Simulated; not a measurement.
Species: Fr XLIX. Configuration: [Kr] 4d3.

All-electron calculation, scalar-relativistic Kohn-Sham, BLYP, spin-polarised, spherical densities, finite nucleus; open shells are filled with parallel spins first (spin-orbit coupling, left out, can overturn this in heavy ions); Fermi nuclear charge, rms radius 5.6951 fm. Program: a radial shooting solver on a logarithmic mesh with Libxc functionals.

Energy parts (hartree):
| part | energy |
|---|---|
| total | -22631.7732 |
| kinetic | 26271.0274 |
| electron-nucleus | -53179.1499 |
| Hartree | 4607.7073 |
| exchange-correlation | -331.3580 |

Orbitals (lengths in bohr, moments of r in powers of bohr; r(90%) holds 90 % of the orbital's charge):
| orbital | occ. | eigenvalue (hartree) | <r> | <r^4> | <1/r> | r(90%) |
|---|---|---|---|---|---|---|
| 1s up | 1 | -3812.096 | 0.01480 | 2.625e-07 | 111.3 | 0.0273 |
| 1s down | 1 | -3812.093 | 0.01480 | 2.625e-07 | 111.3 | 0.0273 |
| 2s up | 1 | -769.9714 | 0.06219 | 0.00003678 | 26.22 | 0.0969 |
| 2s down | 1 | -769.8130 | 0.06219 | 0.00003677 | 26.22 | 0.0969 |
| 2p up | 3 | -664.9348 | 0.05715 | 0.00003179 | 22.51 | 0.0934 |
| 2p down | 3 | -664.8010 | 0.05714 | 0.00003178 | 22.52 | 0.0933 |
| 3s up | 1 | -253.9525 | 0.1588 | 0.001244 | 9.817 | 0.233 |
| 3s down | 1 | -253.8703 | 0.1588 | 0.001241 | 9.818 | 0.233 |
| 3p up | 3 | -224.1635 | 0.1612 | 0.001403 | 8.765 | 0.240 |
| 3p down | 3 | -224.0718 | 0.1611 | 0.001399 | 8.767 | 0.240 |
| 3d up | 5 | -196.7998 | 0.1458 | 0.001048 | 8.180 | 0.225 |
| 3d down | 5 | -196.6647 | 0.1457 | 0.001046 | 8.180 | 0.225 |
| 4s up | 1 | -116.7060 | 0.3207 | 0.01858 | 4.695 | 0.454 |
| 4s down | 1 | -116.2945 | 0.3208 | 0.01860 | 4.694 | 0.454 |
| 4p up | 3 | -105.7718 | 0.3339 | 0.02238 | 4.288 | 0.476 |
| 4p down | 3 | -105.3659 | 0.3341 | 0.02244 | 4.285 | 0.477 |
| 4d up | 3 | -94.93826 | 0.3316 | 0.02301 | 4.004 | 0.482 |
| 4d down | 0 | -94.53218 | 0.3318 | 0.02309 | 4.003 | 0.483 |

The highest occupied level is 4d up at -2583.4 eV. Summed over all electrons, <r^2> = 1.885 bohr^2, which gives a Langevin (diamagnetic) susceptibility term of -1.49 x 10^-6 cm^3/mol. For comparison, the ionisation energy in NIST's Atomic Spectra Database is 2631 eV (theoretical). In exact Kohn-Sham theory the highest level is minus the ionisation energy, but local and semilocal functionals leave it too shallow, through self-interaction and a potential that decays too fast; potentials with the right tail come closer. The spin density at the nucleus is -76.06 e/bohr^3 (1s -7.13, 2s -64.51, 3s -8.33, 4s 3.90). The electron density at the nucleus is 4.463e+06 e/bohr^3 (large components only).

Run time: the calculation behind this took 0.2 s of wall time on one thread (processor not recorded).
